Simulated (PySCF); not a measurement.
## Ionisation energy of Np⁸⁸⁺ by level of theory

Np⁸⁸⁺ [He] 2s2 2p1 [2p1/2^1, M_J = 1/2] → Np⁸⁹⁺ [He] 2s2, as a difference of total energies. Computed with PySCF 2.14 in an even-tempered Gaussian basis (16 s from 90 bohr⁻², ratio 2.4; 13 p from 120 bohr⁻², ratio 2.4; 5 d from 370 bohr⁻², ratio 2.6; 4 f from 550 bohr⁻², ratio 2.6), with the two-component X2C-1e Hamiltonian. Correlated levels: nothing frozen; the 20 highest virtual spinors dropped. "Screened" scales the spin-orbit matrix elements by Boettger's factors to mimic the two-electron term; Breit and QED terms are absent.

```tsv
method	ionisation energy (eV)
GHF (spin-free)	29326.1
GMP2 (spin-free)	29326.4
GHF (screened spin-orbit)	32547.3
GMP2 (screened spin-orbit)	32544.2
```

Q: How much does correlation contribute at GMP2 (screened spin-orbit)?

A: 32544.2 − (32547.3) = -3.1 eV, measured against GHF (screened spin-orbit).

For this ion Breit and QED terms and the two-electron picture change, all absent here, outweigh the correlation shift from GHF to GMP2.

The spin-free rows lack the spin-orbit shift.

For comparison: 32500 ± 300 eV (theoretical estimate listed by NIST; NIST Atomic Spectra Database, ionization energies).
